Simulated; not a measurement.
Two structures of CH$_{5}$FOZn, closed shell, reached by relaxing down either side of one saddle point (PBE0-D4/def2-TZVP). Energies are electronic, without zero-point energy. Computed with an electronic-structure code (basis: def2-TZVPP and def2-QZVPP); correlated methods freeze the cores. The 3s and 3p shells of Cu and Zn are frozen; filled d shells are correlated. Extrapolation: Hartree–Fock as exp(−7.88 √X), correlation as X^−2.97. First:

Zn1  (0.223, -0.850, -0.365)
C2  (0.510, 0.251, 1.198)
O3  (0.089, -2.018, -1.700)
H4  (-0.881, 1.566, -0.219)
F5  (-1.233, 1.383, -1.056)
H6  (1.145, -0.274, 1.914)
H7  (1.019, 1.188, 0.952)
H8  (-0.427, 0.480, 1.716)
H9  (-0.445, -1.728, -2.441)
(Å)

Second:

Zn1  (-0.509, -0.139, -1.440)
C2  (0.335, 0.569, 1.232)
O3  (-0.020, -1.807, -1.131)
H4  (-0.060, 1.400, 0.644)
F5  (-1.001, 1.503, -1.777)
H6  (1.208, 0.125, 0.750)
H7  (0.636, 0.955, 2.206)
H8  (-0.426, -0.199, 1.383)
H9  (-0.162, -2.407, -1.866)
(Å)

**Question.** Which bonds change from the first to the second?

**Answer.** CH₄OZn ([CH3][Zn][OH]) + HF → ZnHOF ([OH][Zn][F]) + CH₄; bonds formed: Zn1–F5, C2–H4; bonds broken: Zn1–C2, H4–F5.

**Question.** Give the saddle point's structure and its height above each. (An estimate is asked for; the value comes from the calculation.)

**Answer.** The calculation gives: 70.2 kJ/mol above the first and 148.6 kJ/mol above the second (CCSD(T) at an estimated basis limit (MP2 extrapolated from triple and quadruple zeta, plus CCSD(T) − MP2 in triple zeta)).
Zn1  (-0.137, -0.518, -0.669)
C2  (0.312, 0.491, 1.125)
O3  (-0.118, -2.077, -1.532)
H4  (-0.238, 1.139, 0.028)
F5  (-0.697, 1.402, -1.049)
H6  (1.367, 0.211, 1.188)
H7  (0.254, 1.507, 1.531)
H8  (-0.279, -0.131, 1.802)
H9  (-0.463, -2.024, -2.425)
(Å)

No T1 diagnostic of these runs exceeds 0.017. The end structure is not quite a true minimum (one mode of 38i cm⁻¹).

Labels in which every atom is bracketed show which atoms are joined, not bond orders.

For scale, one of the runs: CCSD(T)/def2-TZVPP, 227 basis functions, launched by `dft run in.yaml --threads 8 --pin off --events-out ev --progress --plain --max-ram 19148MiB`. Hardware: 8 CPU threads of a Oxide Virtual Turin-like, shared host. Wall time 51 s; peak host memory 4 GiB.
